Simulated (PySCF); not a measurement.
# PySCF run on NaAt

Input:

```python
from pyscf import gto, dft

mol = gto.M(
    atom='Na 0 0 0; At 0 0 2.511',
    basis='x2c-svpall',
    charge=0,
    spin=0,
    verbose=4,
)
mf = dft.UKS(mol, xc='mn15')
mf = mf.sfx2c1e()
mf.kernel()
mf.dip_moment()
print('orbital energies (hartree):', [e[max(0, n-3):n+3].round(4) for e, n in zip(mf.mo_energy, mol.nelec)])
```

```bash
$ OMP_NUM_THREADS=1 python input.py
```

The log (some set-up lines and the per-cycle HOMO/LUMO lines with their warnings removed):

```
PySCF version 2.14.0

[INPUT] verbose = 4
[INPUT] num. atoms = 2
[INPUT] num. electrons = 96
[INPUT] charge = 0
[INPUT] spin (= nelec alpha-beta = 2S) = 0
[INPUT] symmetry False subgroup None
[INPUT] Mole.unit = angstrom
[INPUT] Symbol           X                Y                Z      unit          X                Y                Z       unit  Magmom
[INPUT]  1 Na     0.000000000000   0.000000000000   0.000000000000 AA    0.000000000000   0.000000000000   0.000000000000 Bohr   0.0
[INPUT]  2 At     0.000000000000   0.000000000000   2.511000000000 AA    0.000000000000   0.000000000000   4.745102298783 Bohr   0.0

nuclear repulsion = 197.045277662366
number of shells = 7
number of NR pGTOs = 215
number of NR cGTOs = 77
basis = x2c-svpall
ecp = {}

******** <class 'pyscf.x2c.sfx2c1e.sfX2C1eUKS'> ********
method = sfX2C1eUKS
initial guess = minao
damping factor = 0
level_shift factor = 0
DIIS = <class 'pyscf.scf.diis.CDIIS'>
diis_start_cycle = 1
diis_space = 8
diis_damp = 0
SCF conv_tol = 1e-09
SCF conv_tol_grad = None
SCF max_cycles = 50
direct_scf = True
direct_scf_tol = 1e-13
number electrons alpha = 48  beta = 48
XC library pyscf.dft.libxc version 7.0.0
    S. Lehtola, C. Steigemann, M. J.T. Oliveira, and M. A.L. Marques.,  SoftwareX 7, 1–5 (2018)
XC functionals = mn15
    H. S. Yu, X. He, S. L. Li, and D. G. Truhlar.,  Chem. Sci. 7, 5032-5051 (2016)
    H. S. Yu, X. He, S. L. Li, and D. G. Truhlar.,  Chem. Sci. 7, 5032-5051 (2016)
radial grids:
    Treutler-Ahlrichs [JCP 102, 346 (1995); DOI:10.1063/1.469408] (M4) radial grids

becke partition: Becke, JCP 88, 2547 (1988); DOI:10.1063/1.454033
pruning grids: <function nwchem_prune>
grids dens level: 3
symmetrized grids: False
atomic radii adjust function: <function treutler_atomic_radii_adjust>
small_rho_cutoff = 0

******** <class 'pyscf.x2c.sfx2c1e.SpinFreeX2CHelper'> ********
approx = 1e
xuncontract = 1
Set gradient conv threshold to 3.16228e-05
tot grids = 42112
init E= -23054.7575819989
cycle= 1 E= -23055.1588943465  delta_E= -0.401  |g|= 0.185  |ddm|= 1.01
cycle= 2 E= -23055.1718792034  delta_E= -0.013  |g|= 0.14  |ddm|= 0.715
cycle= 3 E= -23055.1816999589  delta_E= -0.00982  |g|= 0.0343  |ddm|= 0.319
cycle= 4 E= -23055.1818917176  delta_E= -0.000192  |g|= 0.00573  |ddm|= 0.0288
cycle= 5 E= -23055.1819073745  delta_E= -1.57e-05  |g|= 0.00194  |ddm|= 0.01
cycle= 6 E= -23055.1819109723  delta_E= -3.6e-06  |g|= 0.000354  |ddm|= 0.00748
cycle= 7 E= -23055.1819111909  delta_E= -2.19e-07  |g|= 8.07e-05  |ddm|= 0.00203
cycle= 8 E= -23055.1819112162  delta_E= -2.54e-08  |g|= 3.51e-05  |ddm|= 0.000498
cycle= 9 E= -23055.1819112213  delta_E= -5.03e-09  |g|= 1.02e-05  |ddm|= 0.00024
cycle= 10 E= -23055.1819112218  delta_E= -4.8e-10  |g|= 1.37e-06  |ddm|= 9.27e-05
Extra cycle  E= -23055.1819112218  delta_E= -3.64e-12  |g|= 8.28e-07  |ddm|= 8.8e-06
converged SCF energy = -23055.1819112218  <S^2> = 1.9383606e-11  2S+1 = 1
Dipole moment(X, Y, Z, Debye):  0.00000, -0.00000, -7.30090
orbital energies (hartree): [array([-0.2423, -0.222 , -0.222 , -0.0228,  0.05  ,  0.05  ]), array([-0.2423, -0.222 , -0.222 , -0.0227,  0.05  ,  0.05  ])]
```

In short: E(SCF) = -23055.181911 Eh, 10 cycles, μz(SCF) = -7.30 D.

It ran on Intel Xeon Platinum 8259CL @ 2.50GHz (1 thread, shared host) in 23 s, peak memory 0.31 GiB.

The bond length is a typed value, not an optimised one. No search for the lowest solution was made.
